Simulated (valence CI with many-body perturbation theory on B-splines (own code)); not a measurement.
# Level structure of Bk84+

Level of theory: valence CI with perturbative core correlation (CI+MBPT): three valence electrons over a frozen Dirac-Fock core [Ne], a basis of 11 s, 11 p, 9 d, 7 f, 5 g, 2 h, 1 i functions for each j, with the one-electron correlation potential Σ1 (screened to all orders), the two-electron term Σ2, the three-electron term Σ3, Breit, model QED; selected single and double excitations, second order for the rest (own B-spline code, finite nucleus).

The last digits are not significant, and no measured levels were compared; by estimate large intervals hold to a few tenths of a per cent, small ones and those within an open d or f shell to about a per cent.

Levels 46 to 70 of 70, with energies above the lowest level, (3s^2 3p1/2) J=1/2. "Leading %" is the weight of the configuration and term that name the level; weights of strongly mixed levels are sums over their largest components and can fall short. In the jj column 3d3/2^4 stands for four electrons in 3d with j = 3/2. Lifetimes count E1, E2, E3, M1 and M2 decay at the calculated energies, and are blank where another channel may lead or the interval is too uncertain; long ones can be off by a factor of two.

| No. | Configuration | Term | J | E (eV) | Leading % | Leading jj | Lifetime |
| --- | --- | --- | --- | --- | --- | --- | --- |
| 46 | 3s.3d2 | 4F | 3/2 | 3647.4 | 39 | 3p1/2 3p3/2 3d3/2 (50 %) | 16.4 fs |
| 47 | 3s.3p.3d | 2P° | 1/2 | 3648.9 | 82 | 3s 3p3/2 3d5/2 (98 %) | 375 fs |
| 48 | 3s.3p.3d | 2P° | 3/2 | 3665.7 | 72 | 3s 3p3/2 3d5/2 (100 %) | 27.8 fs |
| 49 | 3s.3d2 | 4F | 5/2 | 3667.8 | 27 | 3s 3d3/2^2 (63 %) | 13.9 fs |
| 50 | 3s.3p.3d | 2D° | 5/2 | 3668.1 | 61 | 3s 3p3/2 3d5/2 (98 %) | 29.0 fs |
| 51 | 3s.3d2 | 4P | 1/2 | 3693.1 | 40 | 3s 3d3/2^2 (74 %) | 14.3 fs |
| 52 | 3p.3d2 | 4G° | 5/2 | 3861.0 | 50 | 3p1/2 3d3/2^2 (100 %) | 155 fs |
| 53 | 3p2.3d | 4D | 7/2 | 3862.1 | 48 | 3p1/2 3p3/2 3d5/2 (94 %) | 49.0 fs |
| 54 | 3p2.3d | 2G | 9/2 | 3868.6 | 55 | 3p1/2 3p3/2 3d5/2 (84 %) | 119 fs |
| 55 | 3p2.3d | 2P | 3/2 | 3877.8 | 50 | 3p1/2 3p3/2 3d5/2 (91 %) | 58.7 fs |
| 56 | 3p2.3d | 2D | 5/2 | 3881.2 | 38 | 3p1/2 3p3/2 3d5/2 (83 %) | 85.6 fs |
| 57 | 3p2.3d | 2F | 7/2 | 3892.6 | 32 | 3p1/2 3p3/2 3d5/2 (55 %) | 92.8 fs |
| 58 | 3p2.3d | 4P | 5/2 | 3901.2 | 44 | 3p1/2 3p3/2 3d5/2 (92 %) | 44.6 fs |
| 59 | 3p2.3d | 2P | 1/2 | 3913.3 | 38 | 3p1/2 3p3/2 3d5/2 (74 %) | 152 fs |
| 60 | 3s.3d2 | 4F | 5/2 | 3917.0 | 56 | 3s 3d3/2 3d5/2 (97 %) | 40.5 fs |
| 61 | 3p2.3d | 2D | 3/2 | 3921.2 | 45 | 3p1/2 3p3/2 3d5/2 (84 %) | 48.9 fs |
| 62 | 3p.3d2 | 2P° | 1/2 | 3925.3 | 49 | 3p1/2 3d3/2^2 (100 %) | 45.7 fs |
| 63 | 3s.3d2 | 4F | 7/2 | 3925.9 | 46 | 3s 3d3/2 3d5/2 (65 %) | 33.6 fs |
| 64 | 3p.3d2 | 2D° | 3/2 | 3926.4 | 43 | 3p1/2 3d3/2^2 (100 %) | 23.5 fs |
| 65 | 3s.3d2 | 4P | 3/2 | 3927.0 | 79 | 3s 3d3/2 3d5/2 (99 %) | 44.4 fs |
| 66 | 3s.3d2 | 2G | 9/2 | 3945.2 | 60 | 3s 3d3/2 3d5/2 (83 %) | 26.6 fs |
| 67 | 3s.3d2 | 2G | 7/2 | 3954.6 | 59 | 3s 3d3/2 3d5/2 (83 %) | 29.0 fs |
| 68 | 3s.3d2 | 2F | 5/2 | 3955.3 | 41 | 3s 3d3/2 3d5/2 (77 %) | 23.3 fs |
| 69 | 3s.3d2 | 2P | 3/2 | 3966.1 | 36 | 3s 3d3/2 3d5/2 (76 %) | 23.1 fs |
| 70 | 3s.3d2 | 2P | 1/2 | 3978.3 | 48 | 3s 3d3/2 3d5/2 (73 %) | 21.4 fs |

Cost: the calculation behind this took 1.7 min of wall time on one thread of Arm Neoverse V1. The host was shared, so the time is rough.
